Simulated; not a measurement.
Several starts with the same atoms were relaxed. Cl2K2. Multiplicity 1 throughout.

Each start was first relaxed at a cheaper level, as named. Atoms are numbered as in the pre-relaxed start A:

```xyz
4

K      0.0000     1.9619     0.0000
Cl     2.1097     0.0000     0.0000
K      0.0000    -1.9619     0.0000
Cl    -2.1097     0.0000     0.0000
```
Charge 0, spin multiplicity 1.

Method: frozen-core MP2/def2-TZVP, restricted as run.

```json
[
 {"": "A", "start": "rhombus, atoms in the order K-Cl-K-Cl; pre-relaxed with PBE0-D3(BJ)/def2-TZVP", "first stationary point": "minimum", "final structure": "network as at the start; planar, 4 bonds (2 Cl with 2 neighbours, 2 K with 2 neighbours)", "point group": "D2h", "ΔE (kcal/mol)": "0.0"},
 {"": "B", "start": "linear chain, atoms in the order K-Cl-K-Cl; pre-relaxed with PBE0-D3(BJ)/def2-TZVP", "first stationary point": "very flat, held linear by symmetry; lowest bending pair 8.7i cm⁻¹, too small to tell a minimum from a saddle", "final structure": "network as at the start; a linear chain K–Cl–K–Cl", "point group": "C∞v", "ΔE (kcal/mol)": "24.4"},
 {"": "C", "start": "centred triangle, atoms in the order K-Cl-K-Cl; pre-relaxed with PBE0-D3(BJ)/def2-TZVP", "first stationary point": "minimum", "final structure": "planar, 4 bonds (2 Cl with 2 neighbours, 2 K with 2 neighbours)", "point group": "D2h", "ΔE (kcal/mol)": "0.0"}
]
```

ΔE is the electronic energy of the final structure above the lowest one found. Bonds are judged by distance (1.2 times the sum of covalent radii, 1.32 for bridging hydrogen, 1.5 where pieces are held stiffly; atoms across a flat four-ring of two O, N, S or halogen bridges, and doubly bridged s-block atoms, are not joined). These are local relaxations, not a global search.
Frozen core orbitals: 20, fewer than the noble-gas cores hold.
